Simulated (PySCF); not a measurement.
Geometries of 3 isomers of C2H8BN, from PySCF, PBE0-D3(BJ)/def2-SVP geometry optimisation, gas phase. One conformer each, no zero-point energy, no frequencies.

Task: Which isomer lies lowest at this level?
A.
```xyz
12
angstrom
B      0.804    1.360   -0.003
H      1.280    1.757   -1.043
H      0.917    1.979    1.031
N      0.106    0.157    0.004
C     -0.499   -0.401    1.191
C     -0.085   -0.652   -1.177
H     -1.588   -0.528    1.061
H     -0.325    0.261    2.049
H     -0.078   -1.396    1.423
H      0.402   -0.181   -2.039
H      0.340   -1.663   -1.041
H     -1.159   -0.776   -1.405
```
B.
```xyz
12
angstrom
C      2.338    0.253   -0.020
B      0.849    0.119    0.473
N     -0.234    0.222   -0.398
C     -1.633    0.126   -0.068
H      2.446    0.434   -1.102
H      2.844    1.075    0.515
H      2.907   -0.659    0.231
H      0.595   -0.081    1.646
H     -0.052    0.391   -1.382
H     -2.132   -0.692   -0.615
H     -1.740   -0.073    1.007
H     -2.178    1.059   -0.295
```
C.
```xyz
12
angstrom
C     -1.680   -0.036   -0.068
C     -0.307   -0.627    0.252
B      0.881    0.116   -0.476
N      1.989    0.609    0.209
H     -1.868   -0.027   -1.153
H     -2.498   -0.602    0.405
H     -1.763    1.007    0.280
H     -0.284   -1.679   -0.091
H     -0.151   -0.664    1.345
H      0.857    0.279   -1.681
H      2.762    1.074   -0.247
H      2.099    0.525    1.212
```

Result: C. That is `CCBN` (C2H8BN), 3.3 kcal/mol below the next.

```tsv
SMILES	atoms numbered as above	E (Eh)	relative (kcal/mol)	relative (kJ/mol)	dipole (D)
CCBN	[CH3:1][CH2:2][BH:3][NH2:4]	-160.36455	0.0	0.0	1.86
CBNC	[CH3:1][BH:2][NH:3][CH3:4]	-160.35932	3.3	13.7	1.73
[H]B([H])N(C)C	–	-160.33453	18.8	78.8	2.13
```

Time and hardware: 3 timed runs behind this (PBE0-D3(BJ)/def2-SVP geometry optimisation; inputs of 12 atoms) took 16 to 44 s of wall time each, on one thread of Arm Neoverse V1 or Intel Xeon at 2.5 GHz. The hosts were shared with other jobs.
